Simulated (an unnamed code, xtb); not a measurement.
One start relaxed at several levels (xtb for GFN2-xTB, else the unnamed code in def2-SVP; the unnamed code runs restricted): Si(OMe)4, ligands placed rigidly round Si3: square planar.

```xyz
21

C      0.7296     2.1999    -1.3728
O     -0.1445     1.1084    -1.2325
Si    -0.0587    -0.0874    -0.1349
O     -1.6016     0.1925     0.2907
C     -2.4810    -0.6875     0.9418
O      0.0271    -1.2835     0.9630
C     -0.2613    -1.1909     2.3353
O      1.4841    -0.3673    -0.5604
C      2.0381    -0.2856    -1.8504
H      1.7016     1.8618    -1.7335
H      0.8679     2.7142    -0.4205
H      0.2844     2.8829    -2.0976
H     -3.3814    -0.1246     1.1908
H     -2.0320    -1.0835     1.8550
H     -2.7364    -1.5212     0.2873
H      0.4818    -0.5712     2.8383
H     -1.2490    -0.7548     2.4977
H     -0.2361    -2.2020     2.7440
H      1.4575    -0.8756    -2.5625
H      2.0568     0.7514    -2.1872
H      3.0534    -0.6761    -1.7917
```
Charge 0, spin multiplicity 1.

Bonds are judged by distance (1.2 times the sum of covalent radii, 1.32 for bridging hydrogen, 1.5 where pieces are held stiffly; atoms across a flat four-ring of two O, N, S or halogen bridges, and doubly bridged s-block atoms, are not joined).

| level | first stationary point | lowering from it (kcal/mol) | final structure | point group | C–O bonds (Å) | O–Si bonds (Å) | C–H bonds (Å) | lowest mode (cm⁻¹) | rough cost (core-s, shared machine) |
|---|---|---|---|---|---|---|---|---|---|
| GFN2-xTB | very flat minimum (lowest mode 13 cm⁻¹; its symmetry is not resolved) | 0.0 | same bonds, four-coordinate with largest angles of 116° and 116° | C2 | 1.403 | 1.626 | 1.090 to 1.093 | 13 | - |
| PBE | minimum | 0.0 | same bonds, tetrahedral | S4 | 1.417 | 1.663 | 1.110 to 1.113 | 44 | 1000 |
| B3LYP (VWN5) | minimum | 0.0 | same bonds, tetrahedral | S4 | ? | ? | ? | 37 | 2000 |

### Question
Estimate the withheld B3LYP (VWN5) entries.

### Answer

- B3LYP (VWN5), C–O bonds (Å): 1.412
- B3LYP (VWN5), O–Si bonds (Å): 1.650
- B3LYP (VWN5), C–H bonds (Å): 1.102 to 1.105

GFN2-xTB: Another start of this set ends 3.62 kcal/mol lower at this level (four-coordinate with largest angles of 117° and 117°; that end against this one: sorted bond angles differing by up to 9°; S4).
PBE: Another start of this set ends 2.48 kcal/mol lower at this level (tetrahedral; that end against this one: another conformation or arrangement; S4).
B3LYP (VWN5): Another start of this set ends 2.98 kcal/mol lower at this level (tetrahedral; that end against this one: another conformation, H–C–O–Si torsions 46/47/74° against 31/90°; D2).
